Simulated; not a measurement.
Reactions of `[SiH3]C1(S)CO1`.

Program: an electronic-structure code. Geometries: PBE0-D4/def2-TZVP. ΔE: electronic, gas phase. CCSD(T)/CBS is the MP2 limit (def2-TZVPP, def2-QZVPP) plus CCSD(T) − MP2 in def2-TZVPP, frozen cores. This one scheme is used for every species. DFT in def2-TZVPP. For Br outer-core shells are correlated without core-valence functions, which leaves a few kJ/mol of doubt a bond. Scalar relativity is left out up to krypton. Each species was taken in one conformer, which may not be the lowest.

```
                                                                            reaction  CCSD(T)/CBS(def2) (kJ/mol)
                           `[SiH3]C1(S)CO1` + `FC1NCO1` → `FC1OCN1[SiH3]` + `SC1CO1`                         -57
                                              `[SiH3]C1(S)CO1` → `SC1CO1` + `[SiH2]`                         228
                                         `[SiH3]C1(S)CO1` + H–F → `FC1(S)CO1` + SiH₄                           ?
      `[SiH3]C1(S)CO1` + `[OH][Al]([Cl])[Br]` → `[SiH3][O][Al]([Cl])[Br]` + `SC1CO1`                        -115
`[SiH3]C1(S)CO1` + `[CH3][Al]([OH])[SiH3]` → `[CH3][Al]([SiH3])[O][SiH3]` + `SC1CO1`                        -116
                                      `[SiH3]C1(S)CO1` + HBr → `[SiH3]Br` + `SC1CO1`                        -100
                                     `[SiH3]C1(S)CO1` + `NN` → `NN[SiH3]` + `SC1CO1`                           ?
                                                   `[SiH3]C1(S)CO1` → `C[Si]1(S)CO1`                        -260
                                         `[SiH3]C1(S)CO1` + H₂ → `[SiH3]C1CO1` + H₂S                           ?
                                                  `[SiH3]C1(S)CO1` → `COC([SiH3])=S`                         -50
```

Fill in the missing values. (An estimate is asked.)

The calculation gave: `[SiH3]C1(S)CO1` + H–F → `FC1(S)CO1` + SiH₄: +55.7 kJ/mol; `[SiH3]C1(S)CO1` + `NN` → `NN[SiH3]` + `SC1CO1`: -46.8 kJ/mol; `[SiH3]C1(S)CO1` + H₂ → `[SiH3]C1CO1` + H₂S: -60.2 kJ/mol.

Largest T1 diagnostic: 0.017, for `COC([SiH3])=S`.

Wall times of runs on species here (2 to 14 atoms): PBE0-D4/def2-TZVPP single point (21 runs), 0.05 to 6 s each; CCSD(T)/def2-QZVPP single point (8 runs), 0.15 s to 3.7 min each; PBE0-D4/def2-TZVP relaxation (21 runs), 0.15 s to 3.7 min each; MP2/def2-QZVPP single point (13 runs), 7.5 to 36 s each; PBE0-D4/def2-TZVP vibrational analysis (19 runs), 0.15 s to 2.9 min each; CCSD(T)/def2-TZVPP single point (21 runs), 0.1 s to 8.2 min each. They ran on 2 to 4 threads of various AMD EPYC, Arm Neoverse and Intel Xeon processors (where recorded). Some hosts were shared, and the program was a development build.
